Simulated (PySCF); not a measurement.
Intended: H2, triplet, geometry from GFN2-xTB (a higher spin typed on purpose: for a closed-shell molecule this is an excited state), PBE/def2-TZVP run with PySCF.

PySCF was given this input:
```python
from pyscf import gto, scf, dft

mol = gto.M(
    atom='''
H    -0.000000   -0.000000   -1.770614
H     0.000000    0.000000    1.770614
''',
    basis='def2-tzvp',
    charge=0,
    spin=2,
    verbose=3,
)

mf = dft.UKS(mol)
mf.xc = ',pbe'
mf.kernel()
```

It wrote (shortened):

```
converged SCF energy = -0.476533136488785  <S^2> = 2  2S+1 = 3
```

Question: What went wrong, and how is it mended?

Answer: A comma was put ahead of the name, which keeps the correlation part alone. The run ends without an error, but with the wrong result: -0.47653 Eh against -0.99921 Eh for the correct input (328.0 kcal/mol). Signs: functional in use ,pbe in place of pbe. Mend: 'pbe'.
```diff
 mf = dft.UKS(mol)
-mf.xc = ',pbe'
+mf.xc = 'pbe'
 mf.kernel()
```
